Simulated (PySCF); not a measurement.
# Vertical ionisation of several complexes

Computed with PySCF 2.14.0, PBE0, def2-SVP on the ligands and scalar-relativistic core potentials on the metal (def2; Stuttgart 1997 for actinides; CRENBL for Ra), no spin-orbit coupling, vacuum. One electron is taken off at the relaxed geometry; the lower of the one or two spin states computed is given. Charges are Mulliken's.

```csv
compound,state,point group,M–first ligand (Å),ionisation energy (eV),−ε(HOMO) (eV),state after,change of charge on M (e),spin on M after (e)
[La(CN)2]+,singlet,C2v,2.389,15.75,13.80,doublet,0.29,0.00
[TlF2]+,singlet,D∞h,1.924,20.85,18.10,doublet,0.40,-0.05
[CeOCl]+,singlet,Cs,1.709,16.52,14.02,doublet,0.35,0.34
[Ac(OH)2]+,singlet,C2v,2.127,15.43,13.19,doublet,0.43,-0.07
[La(ox)]+,singlet,C2v,2.129,13.86,11.73,doublet,0.31,0.00
```

(1) What follows for compound [TlI2]+, state singlet, point group D∞h, M–first ligand (Å) 2.623?

One start shape was tried for each compound. Distances are means of the shortest metal–ligand contacts. Open shells may have lower solutions than those found. Ligands: ox oxalate. Where the spin on M lies well between 0 and 1 the hole is shared, which such functionals overdo.

Results:

(1) ionisation energy (eV): 14.76, −ε(HOMO) (eV): 12.88, state after: doublet, change of charge on M (e): 0.12, spin on M after (e): -0.07.

Cost: 19 timed runs behind this (inputs of 3 to 7 atoms) took 0.6 s to 2.1 min of wall time each (median 12 s), on 2 threads of various Arm Neoverse and Intel Xeon processors. The hosts were shared, so the times are rough.
